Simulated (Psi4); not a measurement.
C4H10N (SMILES CC(C)(C)[NH]), doublet, at a GFN2-xTB geometry; B3LYP/STO-3G (Psi4).

The Psi4 input:
```
memory 2 GB

molecule {
0 2
  C     0.19015195    1.21024700   -0.90299999
  C     0.03242255    0.04208387    0.08152079
  C     0.52550450   -1.26421204   -0.61543363
  C    -1.44634897   -0.16396132    0.45490665
  N     0.77388566    0.15688990    1.26245358
  H    -0.40178292    1.04011783   -1.79922751
  H    -0.14568609    2.13415615   -0.43541975
  H     1.23304723    1.32920529   -1.19355765
  H     0.43150083   -2.09978383    0.07115875
  H    -0.08013764   -1.44392391   -1.49952948
  H     1.56825145   -1.15958780   -0.90388770
  H    -1.52798287   -0.95846955    1.19019740
  H    -1.84204757    0.74969235    0.89091934
  H    -2.02909234   -0.42089903   -0.42560978
  H     1.56635023    0.78631822    1.15981821
no_reorient
}

set basis sto-3g
set reference uks

energy('b3lyp')
print_variables()
```

It wrote (shortened):

```
   => Loading Basis Set <=

    Name: STO-3G
    Role: ORBITAL
    Keyword: BASIS

         ---------------------------------------------------------
                                   SCF
               by Justin Turney, Rob Parrish, Andy Simmonett
                          and Daniel G. A. Smith
                              UKS Reference
         ---------------------------------------------------------

  ==> Geometry <==

    Molecular point group: c1
    Full point group: C1

    Geometry (in Angstrom), charge = 0, multiplicity = 2:

       Center              X                  Y                   Z               Mass
    ------------   -----------------  -----------------  -----------------  -----------------
         C            0.173221725719     1.209646027688    -0.943592651194    12.000000000000
         C            0.015492325719     0.041482897688     0.040928128806    12.000000000000
         C            0.508574275719    -1.264813012312    -0.656026291194    12.000000000000
         C           -1.463279194281    -0.164562292312     0.414313988806    12.000000000000
         N            0.756955435719     0.156288927688     1.221860918806    14.003074004430
         H           -0.418713144281     1.039516857688    -1.839820171194     1.007825032230
         H           -0.162616314281     2.133555177688    -0.476012411194     1.007825032230
         H            1.216117005719     1.328604317688    -1.234150311194     1.007825032230
         H            0.414570605719    -2.100384802312     0.030566088806     1.007825032230
         H           -0.097067864281    -1.444524882312    -1.540122141194     1.007825032230
         H            1.551321225719    -1.160188772312    -0.944480361194     1.007825032230
         H           -1.544913094281    -0.959070522312     1.149604738806     1.007825032230
         H           -1.858977794281     0.749091377688     0.850326678806     1.007825032230
         H           -2.046022564281    -0.421500002312    -0.466202441194     1.007825032230
         H            1.549420005719     0.785717247688     1.119225548806     1.007825032230

  Running in c1 symmetry.

  Rotational constants: A =      0.16363  B =      0.16020  C =      0.15098 [cm^-1]
  Rotational constants: A =   4905.42754  B =   4802.58161  C =   4526.33354 [MHz]
  Nuclear repulsion =  190.835055690166683

  Charge       = 0
  Multiplicity = 2
  Electrons    = 41
  Nalpha       = 21
  Nbeta        = 20

  ==> Algorithm <==

  SCF Algorithm Type is DF.
  DIIS enabled.
  MOM disabled.
  Fractional occupation disabled.
  Guess Type is SAD.
  Energy threshold   = 1.00e-06
  Density threshold  = 1.00e-06
  Integral threshold = 1.00e-12

  ==> Primary Basis <==

  Basis Set: STO-3G
    Blend: STO-3G
    Number of shells: 25
    Number of basis functions: 35
    Number of Cartesian functions: 35
    Spherical Harmonics?: true
    Max angular momentum: 1

  ==> DFT Potential <==

   => LibXC <=

    Version 7.1.2
    S. Lehtola, C. Steigemann, M. J. T. Oliveira, and M. A. L. Marques,  SoftwareX 7, 1–5 (2018) (10.1016/j.softx.2017.11.002)

   => Composite Functional: B3LYP <=

    B3LYP Hyb-GGA Exchange-Correlation Functional

    P. J. Stephens, F. J. Devlin, C. F. Chabalowski, and M. J. Frisch,  J. Phys. Chem. 98, 11623 (1994) (10.1021/j100096a001)

    Deriv               =              1
    GGA                 =           TRUE
    Meta                =          FALSE

    Exchange Hybrid     =           TRUE
    MP2 Hybrid          =          FALSE

   => Exchange Functionals <=

    0.0800   Slater exchange
    0.7200         Becke 88

   => Exact (HF) Exchange <=

    0.2000               HF

   => Correlation Functionals <=

    0.1900   Vosko, Wilk & Nusair (VWN5_RPA)
    0.8100   Lee, Yang & Parr

   => LibXC Density Thresholds  <==

    XC_HYB_GGA_XC_B3LYP:  1.00E-15

   => Molecular Quadrature <=

    Radial Scheme          =       TREUTLER
    Pruning Scheme         =           NONE
[...]
    Max angular momentum: 4

  Minimum eigenvalue in the overlap matrix is 2.0002871563E-01.
  Reciprocal condition number of the overlap matrix is 7.6690592560E-02.
    Using symmetric orthogonalization.

  ==> Pre-Iterations <==

  SCF Guess: Superposition of Atomic Densities via on-the-fly atomic UHF (no occupation information).

   -------------------------
    Irrep   Nso     Nmo
   -------------------------
     A         35      35
   -------------------------
    Total      35      35
   -------------------------

  ==> Iterations <==

                           Total Energy        Delta E     RMS |[F,P]|

   @DF-UKS iter SAD:  -207.62703020370995   -2.07627e+02   0.00000e+00
   @DF-UKS iter   1:  -210.47505422570055   -2.84802e+00   6.71052e-03 DIIS/ADIIS
   @DF-UKS iter   2:  -210.48652834956025   -1.14741e-02   6.48048e-03 DIIS/ADIIS
   @DF-UKS iter   3:  -210.51766259821545   -3.11342e-02   3.54216e-04 DIIS/ADIIS
   @DF-UKS iter   4:  -210.51783160083028   -1.69003e-04   1.99605e-04 DIIS/ADIIS
   @DF-UKS iter   5:  -210.51786893409613   -3.73333e-05   3.66518e-05 DIIS
   @DF-UKS iter   6:  -210.51787058569056   -1.65159e-06   1.88722e-05 DIIS
   @DF-UKS iter   7:  -210.51787092931119   -3.43621e-07   3.65014e-06 DIIS
   @DF-UKS iter   8:  -210.51787095967254   -3.03613e-08   8.21136e-07 DIIS
  Energy and wave function converged.

  ==> Post-Iterations <==

   Electrons on quadrature grid:
      Nalpha   =   21.0000315383 ; deviation = 3.154e-05
      Nbeta    =   20.0000288490 ; deviation = 2.885e-05
      Ntotal   =   41.0000603874 ; deviation = 6.039e-05

   @Spin Contamination Metric:   2.347052005E-03
   @S^2 Expected:                7.500000000E-01
   @S^2 Observed:                7.523470520E-01
   @S   Expected:                5.000000000E-01
   @S   Observed:                5.000000000E-01

    Orbital Energies [Eh]
    ---------------------

    Alpha Occupied:

[...]
    Alpha Virtual:

[...]
    Beta Occupied:

[...]
    Beta Virtual:

[...]
    Final Occupation by Irrep:
              A
    DOCC [    20 ]
    SOCC [     1 ]
    NA   [    21 ]
    NB   [    20 ]

  @DF-UKS Final Energy:  -210.51787095967254

   => Energetics <=

    Nuclear Repulsion Energy =            190.8350556901666835
    One-Electron Energy =                -661.7652158868456809
    Two-Electron Energy =                 286.6296276031098387
    DFT Exchange-Correlation Energy =     -26.2173383661033732
    Empirical Dispersion Energy =           0.0000000000000000
    VV10 Nonlocal Energy =                  0.0000000000000000
    Total Energy =                       -210.5178709596725639

  UHF NO Occupations:
  HONO-2 :   19  A 1.9996909
  HONO-1 :   20  A 1.9994019
  HONO-0 :   21  A 1.0000000
  LUNO+0 :   22  A 0.0005981
  LUNO+1 :   23  A 0.0003091
  LUNO+2 :   24  A 0.0002184
  LUNO+3 :   25  A 0.0000285

Computation Completed

Properties will be evaluated at   0.000000,   0.000000,   0.000000 [a0]

Properties computed using the SCF density matrix

 Multipole Moments:

 ------------------------------------------------------------------------------------
     Multipole            Electronic (a.u.)      Nuclear  (a.u.)        Total (a.u.)
 ------------------------------------------------------------------------------------

 L = 1.  Multiply by 2.5417464519 to convert [e a0] to [Debye]
 Dipole X            :          1.3853704           -1.3117328            0.0736376
 Dipole Y            :          0.2716534           -0.0465624            0.2250909
 Dipole Z            :          2.5618142           -3.1450699           -0.5832557
 Magnitude           :                                                    0.6295043

 ------------------------------------------------------------------------------------

  Variable Map:
  ----------------------------------------------------------------------------
[...]
  Array Variable Map:
  ----------------------------------------------------------------------------
[...]
[...]
```
